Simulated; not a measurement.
Removal energies from the roentgenium ion Rg6+, [Rn] 5f14 6d5, by Delta-SCF beside the eigenvalue of the level emptied. All-electron calculation, scalar-relativistic Kohn-Sham, LDA (Slater exchange, Perdew-Wang correlation), spin-polarised, spherical densities, finite nucleus; Fermi nuclear charge, rms radius of each element as measured or else 0.836 A^(1/3) + 0.57 fm. Program: a radial shooting solver on a logarithmic mesh with Libxc functionals. Open shells are filled with parallel spins first.

removed from              final configuration  Delta-SCF (eV)  -eigenvalue (eV)
6d                              [Rn] 5f14 6d4          86.444            79.340
6p                          [Hg] 5f14 6p5 6d5          140.06            131.73
5f                              [Rn] 5f13 6d5          153.79            142.01
6s            [Xe] 4f14 5d10 5f14 6s1 6p6 6d5          213.62            203.98

Cost: 5 timed runs behind this took 0.44 to 0.56 s of wall time each (median 0.53 s), on one thread (processor not recorded).
